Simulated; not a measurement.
Isoelectronic series with 58 electrons, all held in the configuration [Kr] 4d10 4f12, which need not be the ground one along the series. All-electron calculation, scalar-relativistic Kohn-Sham, PBEsol, spin-polarised, spherical densities, finite nucleus; open shells are filled with parallel spins first (spin-orbit coupling, left out, can overturn this in heavy ions); Fermi nuclear charge, rms radius of each element as measured or else 0.836 A^(1/3) + 0.57 fm. Program: a radial shooting solver on a logarithmic mesh with Libxc functionals. Total energies (hartree) and mean radii <r> (bohr):

| ion | E (hartree) | 4f down | 4f up | 4d down | 4d up |
|---|---|---|---|---|---|
| Np35+ | -28123.4179 | 0.3246 | 0.3242 | 0.3390 | 0.3388 |
| Md43+ | -34558.7061 | 0.2809 | 0.2806 | 0.2981 | 0.2979 |
| Ts59+ | -50503.3039 | 0.2221 | 0.2219 | 0.2394 | 0.2393 |

Estimate the row of Mt51+.

Answer. E (hartree) -41957.6925; 4f down 0.2479; 4f up 0.2478; 4d down 0.2657; 4d up 0.2656.

Time and hardware: 4 timed runs behind this took 0.19 to 0.22 s of wall time each, on one thread (processor not recorded).
